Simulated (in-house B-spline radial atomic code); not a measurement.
# The radon ion Rn³⁺: [Ar] (3d3/2)3 (3d5/2)6 4s2 4p6 4d10 4f14 5s2 5p6 5d10 6s2 6p4 (with a hole in an inner shell)

Computed with a radial B-spline atomic code at the basis-set limit: Dirac-Kohn-Sham LDA VWN5, spherical fractional occupations, Fermi nucleus of rms radius 5.6915 fm.

Z_r = [3n² - l(l+1)]/(2<r>); Z_e = n√(-2ε); the last column is Slater's effective charge. Values are occupation-weighted means over j. An effective charge above Z reflects the relativistic contraction of the inner shells.

| shell | electrons | ε (eV) | <r> (bohr) | Z_r | Z_e | Slater |
| --- | --- | --- | --- | --- | --- | --- |
| 1s | 2 | -98427 | 0.01506 | 99.63 | 85.05 | 85.70 |
| 2s | 2 | -18026 | 0.06254 | 95.93 | 72.80 | 81.85 |
| 2p | 6 | -15533 | 0.0573 | 87.27 | 67.58 | 81.85 |
| 3s | 2 | -4489.9 | 0.1621 | 83.27 | 54.50 | 74.75 |
| 3p | 6 | -3771.7 | 0.164 | 76.23 | 49.95 | 74.75 |
| 3d | 9 | -2986 | 0.15 | 69.99 | 44.44 | 65.20 |
| 4s | 2 | -1108.6 | 0.3542 | 67.76 | 36.11 | 59.10 |
| 4p | 6 | -868.32 | 0.3766 | 61.08 | 31.95 | 59.10 |
| 4d | 10 | -579.05 | 0.3937 | 53.35 | 26.10 | 47.85 |
| 4f | 14 | -276.31 | 0.3965 | 45.39 | 18.03 | 36.45 |
| 5s | 2 | -244.96 | 0.7573 | 49.52 | 21.22 | 29.35 |
| 5p | 6 | -172.25 | 0.8492 | 42.98 | 17.79 | 29.35 |
| 5d | 10 | -85.455 | 1.033 | 33.38 | 12.53 | 15.85 |
| 6s | 2 | -54.21 | 1.723 | 31.35 | 11.98 | 9.95 |
| 6p | 4 | -37.296 | 2.072 | 25.57 | 9.93 | 9.95 |

The least bound orbital is 6p3/2 at -35.5 eV, and it is also the most diffuse (<r> = 2.141 bohr). The part-filled 3d shell lies below the filled 6s shell in orbital energy.

For the 1s electron the small component carries 10.9 % of the norm, the zero-frequency Breit interaction raises the level by 404.3 eV, self-energy by 267.5 eV, and vacuum polarisation lowers it by 60.65 eV.

Timing: the run behind this needed 1.1 s of wall time on one thread (processor not recorded).
